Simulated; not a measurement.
Reactions of `C[Si](F)(F)[GeH3]`.

Isolated molecules relaxed with PBE0-D4/def2-TZVP; ΔE leaves out vibrations. CCSD(T)/CBS is the MP2 limit (def2-TZVPP, def2-QZVPP) plus CCSD(T) − MP2 in def2-TZVPP, frozen cores. Double bonds are as drawn, so ΔE can hold a change between cis and trans. Functionals use def2-TZVPP. B3LYP here is the variant with VWN-RPA as its local correlation; programs differ in this. def2 core potentials past Kr. For Br, Ge, In outer-core shells are correlated without core-valence functions, which leaves a few kJ/mol of doubt a bond. Scalar relativity is left out up to krypton. Each species was taken in one conformer, which may not be the lowest.

```json
{"reaction": "`C[Si](F)(F)[GeH3]` + `F/C=C/Br` → `C/C(Br)=C\\F` + `F[SiH](F)[GeH3]`", "PBE-D4 (kcal/mol)": "9.0", "B2PLYP (kcal/mol)": "8.8", "B3LYP-D4 (kcal/mol)": "9.1", "CCSD(T)/CBS(def2) (kcal/mol)": "8.8"}
{"reaction": "`C[Si](F)(F)[GeH3]` + `[CH3][In]([Cl])[Cl]` → `[Cl][In]([Cl])[GeH3]` + `C[Si](C)(F)F`", "PBE-D4 (kcal/mol)": "-17.9", "B2PLYP (kcal/mol)": "-19.5", "B3LYP-D4 (kcal/mol)": "-19.5", "CCSD(T)/CBS(def2) (kcal/mol)": "-19.0"}
{"reaction": "`C[Si](F)(F)[GeH3]` + `F[SiH2]C[SiH3]` → `F[SiH](F)[GeH3]` + `CC([SiH3])[SiH2]F`", "PBE-D4 (kcal/mol)": "17.3", "B2PLYP (kcal/mol)": "17.7", "B3LYP-D4 (kcal/mol)": "17.5", "CCSD(T)/CBS(def2) (kcal/mol)": "17.2"}
{"reaction": "`C[Si](F)(F)[GeH3]` + `O=COC(F)(F)F` → `C[Si](F)(F)C=O` + `FC(F)(F)[O][GeH3]`", "PBE-D4 (kcal/mol)": "2.9", "B2PLYP (kcal/mol)": "-2.7", "B3LYP-D4 (kcal/mol)": "-1.8", "CCSD(T)/CBS(def2) (kcal/mol)": "-2.7"}
{"reaction": "`C[Si](F)(F)[GeH3]` + `[OH][Ge]([F])([Cl])[Cl]` → `C[Si](F)(F)Cl` + `[OH][Ge]([F])([Cl])[GeH3]`", "PBE-D4 (kcal/mol)": "-17.8", "B2PLYP (kcal/mol)": "-18.8", "B3LYP-D4 (kcal/mol)": "-18.9", "CCSD(T)/CBS(def2) (kcal/mol)": "-18.9"}
```

Largest T1 diagnostic: 0.014, for `O=COC(F)(F)F`.

Wall-clock times of runs on species here (6 to 14 atoms): PBE-D4/def2-TZVPP single point (15 runs), 0.9 to 4.5 s each on 2 to 4 threads; PBE0-D4/def2-TZVP vibrational analysis (11 runs), 42 s to 3.1 min each on 2 to 4 threads, plus one NVIDIA H100 GPU for one of the runs. They ran on various AMD EPYC, Arm Neoverse and Intel Xeon processors (where recorded). Some hosts and some GPUs were shared with other jobs. The program was a development build.
